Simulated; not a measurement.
Reactions of C4H9Cl (`CCC(C)Cl`).

Computed with an electronic-structure code on PBE0-D4/def2-TZVP structures; ΔE is electronic, products minus reactants. CCSD(T)/CBS is the MP2 limit (def2-TZVPP, def2-QZVPP) plus CCSD(T) − MP2 in def2-TZVPP, frozen cores. This one scheme is used for every species, atoms too. DFT in def2-TZVPP. B3LYP here is the variant with VWN-RPA as its local correlation; programs differ in this. Open shells (•) are unrestricted, without spin–orbit coupling. Spin–orbit coupling would lower the free atoms: a little for C, Cl. Elements past krypton have def2 core potentials. Bonds to Ge, Se, Te are less sure, by a few kJ/mol each and by 10 to 20 or more in all where they break to atoms, as the def2 sets lack core-valence functions. Scalar relativity is left out up to krypton. One conformer a species, not always the lowest.

| reaction | CCSD(T)/CBS(def2) (kJ/mol) |
| --- | --- |
| `CCC(C)Cl` + `FC([SiH3])S` → `CSC(F)[SiH3]` + `CCCCl` | 16 |
| `CCC(C)Cl` + H₂Te → `CC[TeH]` + `CCCl` | 8 |
| `CCC(C)Cl` → `C[CH]CC`• + Cl• | 376 |
| `CCC(C)Cl` + `CCCC(C)C` → `CC(C)CC(C)C` + `CC(C)Cl` | ? |
| `CCC(C)Cl` + H₂ → `CC(C)Cl` + CH₄ | ? |
| `CCC(C)Cl` + `C=C(N)Cl` → `C/C=C(\N)Cl` + `CCCCl` | ? |
| `CCC(C)Cl` + GeH₄ → `C[CH](Cl)[GeH3]` + `CC` | -5 |
| `CCC(C)Cl` + HCl → `CCC(Cl)Cl` + CH₄ | 29 |
| `CCC(C)Cl` + `FB(Cl)[SeH]` → `C[Se]B(F)Cl` + `CC(C)Cl` | -1 |
| `CCC(C)Cl` → 4 C• + Cl• + 9 H• | 5373 |

(1) Fill in the missing values. (Best estimate.)

Largest T1 diagnostic: 0.012, for `FC([SiH3])S`.

## Answers

(1) The calculation gave: `CCC(C)Cl` + `CCCC(C)C` → `CC(C)CC(C)C` + `CC(C)Cl`: -5.7 kJ/mol; `CCC(C)Cl` + H₂ → `CC(C)Cl` + CH₄: -66.1 kJ/mol; `CCC(C)Cl` + `C=C(N)Cl` → `C/C=C(\N)Cl` + `CCCCl`: +7.9 kJ/mol.

Wall-clock times of runs on species here (2 to 23 atoms): PBE0-D4/def2-TZVPP single point (22 runs), 0.05 to 12 s each on 2 to 4 threads, plus one NVIDIA H100 GPU for 2 of the runs; PBE0-D4/def2-TZVP vibrational analysis (17 runs), 0.15 s to 3.4 min each on 2 to 4 threads. They ran on various AMD EPYC, Arm Neoverse and Intel Xeon processors (where recorded). Some hosts and some GPUs were shared, so the times are rough. The program was a development build.
